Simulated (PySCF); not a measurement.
Ga(H)(OH)2(PH3) (GaH6O2P), SMILES P.[OH][GaH][OH] (of its parts, which are bonded in the computed structure), neutral, multiplicity 1.

Coordinates come from a PBE-D3(BJ)/def2-SVP optimisation. The structure was generated by enumeration; whether it is a known compound was not checked. Other conformers were not sampled.

These are C-PCM-PBE0/def2-SVP (PySCF) values and carry that method's errors.

The values are the electrostatic part of the solvation free energy, E(continuum) − E(gas) at the gas-phase geometry, in a cavity of scaled van der Waals radii (PySCF's table); cavitation and dispersion terms are not included. A continuum can't describe solvent molecules that bind to the metal. In vacuum the orbital gap is 7.79 eV. The dipole moment in vacuum is 2.94 D.

```
solvent         ε  ΔG(elec) (kcal/mol)  dipole (D)    gap (eV)
----------  -----  -------------------  ----------  ----------
water       78.36                 -9.9        3.75        8.04
n-hexane     1.88                 -4.4        3.28        7.93
chloroform   4.71           (withheld)  (withheld)  (withheld)
```

Question: Complete the blanks. (Estimate from the structure and the level; the computed values follow.)

Answer: 
- chloroform, ΔG(elec) (kcal/mol): -7.7
- chloroform, dipole (D): 3.55
- chloroform, gap (eV): 8.00
